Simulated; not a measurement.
Consider the ligand exchange at the Si–Te bond: `O=C[Te][SiH3]` + `N[SiH](N)Cl` → `N[SiH](Cl)N[SiH3]` + `O=C[TeH]`.

Isolated molecules relaxed with PBE0-D4/def2-TZVP; ΔE leaves out vibrations. CCSD(T)/CBS is the MP2 limit (def2-TZVPP, def2-QZVPP) plus CCSD(T) − MP2 in def2-TZVPP, frozen cores. Functionals use def2-TZVPP. B3LYP here is the variant with VWN-RPA as its local correlation; programs differ in this. def2 core potentials past Kr. For Te outer-core shells are correlated without core-valence functions, which leaves a few kJ/mol of doubt a bond. Each species was taken in one conformer, which may not be the lowest.

CCSD(T)/CBS gives +7.6 kJ/mol.

Q: Another level gave +6.8 kJ/mol. Which?
A. PBE-D4/def2-TZVPP
B. HF/def2-TZVPP
C. ωB97M-V/def2-TZVPP
D. B3LYP/def2-TZVPP

A: D. B3LYP 6.8, HF/def2-TZVPP -5.9, ωB97M-V 2.4, PBE-D4 17.4 kJ/mol.

Largest T1 diagnostic among the species: 0.016.

The D4 term adds −3.3 kJ/mol with B3LYP and −2.0 kJ/mol with PBE0; it sums over pairs of atoms, weighted by their polarisabilities, and B3LYP, whose exchange is more repulsive, gets the larger term. In def2-TZVPP, CCSD(T) changes the Hartree–Fock value by +7.2 kJ/mol (the triples alone add +2.5 kJ/mol) and MP2 changes it by +12.1 kJ/mol.

CCSD(T)/CBS has its own doubt, a few kJ/mol and more with outer-core shells, so smaller differences from it don't rank the levels.

Wall-clock times of runs on species here (5 to 12 atoms): PBE-D4/def2-TZVPP single point (4 runs), 1.4 to 3.6 s each; CCSD(T)/def2-TZVPP single point (4 runs), 22 s to 3.3 min each. They ran on 2 to 4 threads of various AMD EPYC and Arm Neoverse processors (where recorded). Some hosts were shared with other jobs. The program was a development build.
